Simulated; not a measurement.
```yaml
crystal:
  periodic: [false, false, false]
  atoms:
    - {symbol: O, position_ang: [-3.010380, 1.398073, -0.863280]}
    - {symbol: Si, position_ang: [-0.001144, 1.119371, -0.235098]}
    - {symbol: C, position_ang: [0.996806, -1.885635, 1.114754]}
    - {symbol: Se, position_ang: [2.499089, -1.451006, -2.410762]}
    - {symbol: H, position_ang: [-3.534584, 2.619670, -2.092885]}
    - {symbol: H, position_ang: [1.097554, 3.524823, 0.659730]}
    - {symbol: H, position_ang: [-0.330035, -3.448380, 1.172079]}
    - {symbol: H, position_ang: [2.456739, -1.984818, 2.550015]}
basis:
  gaussian: {orbitals: cc-pVTZ, nuclear_model: gaussian, point_charges: [{charge: -1.00, position_ang: [4.643, 0.009, -0.364]}]}
hamiltonian: {xc: {name: B2GP-PLYP}}
scf: {lower_state_search: full}
```

```sh
$ dft run in.yaml --threads 4 --pin off --events-out ev --progress --plain --max-ram 10444MiB
```

It prints (some lines left out):

```
Functional definition: B2GP-PLYP
1116 factors; integrals over basis functions are off by at most 9.0e-4 eV
mean field evaluation 1: about -76305.5514 eV, gradient 7.1e1 eV
mean field evaluation 2: about -76305.5946 eV, gradient 7.1e1 eV
mean field evaluation 4: about -76314.6487 eV, gradient 3.4e1 eV
mean field evaluation 8: about -76321.5184 eV, gradient 2.8e0 eV
mean field evaluation 16: about -76321.5457 eV, gradient 8.9e-2 eV
mean field evaluation 32: about -76321.5461 eV, gradient 4.7e-4 eV
mean field -76321.54606630 eV, -2804.7650853347 hartree, gradient 9.5e-6 eV, S^2 0.000000; 4 other end points of the search recorded, 0 dependent functions left out; unrestricted orbitals would lower it
16 core orbitals not correlated: weight in the atoms' cores, before any rotation towards them, 1.000 or more for the frozen orbitals, at most 0.000 for the correlated occupied ones
reference -76321.54624036 eV, -2804.7650917313 hartree; 17, 17 occupied and 160, 160 virtual orbitals, 1116 factors
second order -25.90663846 eV of doubles, -0.00000000 eV of singles
Total energy: -76330.87263021 eV, -2805.1078302364 hartree
```

Q: Something in this input is off. What?

A: The coordinates are in bohr but typed as ångström. Self-consistency was reached. The result belongs to that input, not to the molecule as meant.
